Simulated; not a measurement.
Reactions of `[CH3][SnH2][CH]=CF`.

Computed with an electronic-structure code on PBE0-D4/def2-TZVP structures; ΔE is electronic, products minus reactants. CCSD(T)/CBS adds triple-zeta CCSD(T) − MP2 to the extrapolated MP2 energy (def2 sets, frozen cores). This one scheme is used for every species. Double bonds are as drawn, so ΔE can hold a change between cis and trans. DFT in def2-TZVPP. Elements past krypton have def2 core potentials. For Ga, Sn outer-core shells are correlated without core-valence functions, which leaves a few kJ/mol of doubt a bond. Scalar relativity is left out up to krypton. One conformer a species, not always the lowest.

```tsv
reaction	CCSD(T)/CBS(def2) (kJ/mol)
`[CH3][SnH2]/[CH]=C\F` + `C=N` → `C=[N][SnH2][CH3]` + `C=CF`	-1
`[CH3][SnH2]/[CH]=C\F` + H₂ → `C=CF` + `[CH3][SnH3]`	?
`[CH3][SnH2]/[CH]=C\F` + `[CH3][GaH2]` → `[CH3][SnH2][GaH2]` + `C/C=C\F`	-33
`[CH3][SnH2]/[CH]=C\F` → `[F][SnH]1[CH2]C[CH2]1`	-128
```

Q: Fill in the missing values. (Best estimate.)

A: Computed: `[CH3][SnH2]/[CH]=C\F` + H₂ → `C=CF` + `[CH3][SnH3]`: -20.3 kJ/mol.

Largest T1 diagnostic: 0.013, for `C=[N][SnH2][CH3]`.

Wall-clock times of runs on species here (2 to 12 atoms): PBE0-D4/def2-TZVPP single point (10 runs), 0.05 to 9 s each; CCSD(T)/def2-TZVPP single point (10 runs), 0.1 s to 9.9 min each. They ran on 2 to 4 threads of various AMD EPYC and Arm Neoverse processors (where recorded). Some hosts were shared, so the times are rough. The program was a development build.
